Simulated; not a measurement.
Cost and result for the atomization energy of C₃H₉Ga (`C[CH2][GaH][CH3]`) (13 atoms, 12 bonds).

```tsv
atom	x (Å)	y (Å)	z (Å)
C1	1.324	1.020	0.603
C2	1.067	0.420	-0.774
Ga3	-0.580	-0.663	-0.947
C4	-1.803	-0.945	0.574
H5	1.409	0.247	1.372
H6	2.248	1.606	0.632
H7	0.512	1.684	0.913
H8	1.019	1.206	-1.538
H9	1.906	-0.215	-1.084
H10	-0.927	-1.323	-2.341
H11	-1.470	-0.442	1.483
H12	-1.902	-2.014	0.784
H13	-2.804	-0.582	0.323
```

Total charge 0; spin multiplicity 1. Correlated methods include outer-core shells of Ga, which these sets cover unevenly. Scalar relativity is left out up to krypton. The geometry is a stationary point of PBE0-D4/def2-TZVP. It is one conformer, not always the lowest. Program: an electronic-structure code. All runs use 4 threads of a server CPU on a shared host. Times are those of one run each, without the atoms' runs, and a repeat can differ threefold. Electronic energies, without spin–orbit coupling; frozen cores. CCSD(T)/CBS adds CCSD(T) − MP2 in def2-TZVPP to the MP2 limit, and its time is that of the two runs behind it. T1 = 0.011. With those shells the extrapolation isn't a true limit. B3LYP takes the VWN-RPA correlation (the form of Gaussian; ORCA's B3LYP/G).

CCSD(T)/CBS is a level of theory with its own doubt, some kJ/mol a heavy atom from the limit and from the frozen cores, so smaller differences don't rank the functionals.

```csv
level,functions,wall time
LDA (SPW92)/def2-TZVPP,267,1.2 s
PBE0-D4/def2-TZVPP,267,2.8 s
BHLYP-D4/def2-TZVPP,267,2.8 s
CAM-B3LYP-D4/def2-TZVPP,267,3.2 s
B3LYP-D4/def2-TZVPP (with forces),267,4.5 s
r2SCANh-D4/def2-TZVPP,267,4.7 s
B2PLYP/def2-TZVPP,267,4.8 s
CCSD(T)/def2-SVP,119,7 s
B97M-V/def2-TZVPP,267,8.5 s
ωB97M-V/def2-TZVPP (with forces),267,11 s
MP2/def2-QZVPP,530,24 s
CCSD(T)/def2-TZVPP,267,3.1 min
CCSD(T)/CBS(def2),–,3.5 min
```

(1) What atomization energy does each give, and how far from CCSD(T)/CBS? (Estimate.)

## Answers

(1) The program gave:
| level | atomization (kJ/mol) | difference from CCSD(T)/CBS | per bond |
| --- | --- | --- | --- |
| LDA (SPW92)/def2-TZVPP | 5145.2 | 553.0 | 46.1 |
| PBE0-D4/def2-TZVPP | 4590.2 | -2.0 | -0.2 |
| BHLYP-D4/def2-TZVPP | 4495.9 | -96.3 | -8.0 |
| CAM-B3LYP-D4/def2-TZVPP | 4597.8 | 5.6 | 0.5 |
| B3LYP-D4/def2-TZVPP (with forces) | 4574.0 | -18.2 | -1.5 |
| r2SCANh-D4/def2-TZVPP | 4579.5 | -12.7 | -1.1 |
| B2PLYP/def2-TZVPP | 4535.2 | -57.0 | -4.8 |
| CCSD(T)/def2-SVP | 4397.7 | -194.5 | -16.2 |
| B97M-V/def2-TZVPP | 4591.1 | -1.1 | -0.1 |
| ωB97M-V/def2-TZVPP (with forces) | 4583.9 | -8.3 | -0.7 |
| MP2/def2-QZVPP | 4575.3 | -16.9 | -1.4 |
| CCSD(T)/def2-TZVPP | 4507.4 | -84.8 | -7.1 |
| CCSD(T)/CBS(def2) | 4592.2 | 0.0 | 0.0 |

In def2-TZVPP, CCSD(T) changes the Hartree–Fock value by +1028.2 kJ/mol (the triples alone add +47.1 kJ/mol) and MP2 changes it by +1046.6 kJ/mol; breaking electron pairs costs correlation energy, which Hartree–Fock lacks. At CCSD(T), def2-SVP lies −194.6 kJ/mol from the extrapolated value and def2-TZVPP −84.8 kJ/mol: correlation converges slowly with the basis, and small sets miss more of it in the bonded molecule than in its fragments. Leaving LDA and LC-ωPBE aside and taking each functional with its dispersion term where it has one, the values, not all of them listed here, spread over 126.6 kJ/mol, from BHLYP-D4 to PBE-D4. LDA lies +545.4 kJ/mol from PBE without D4, its usual overbinding.
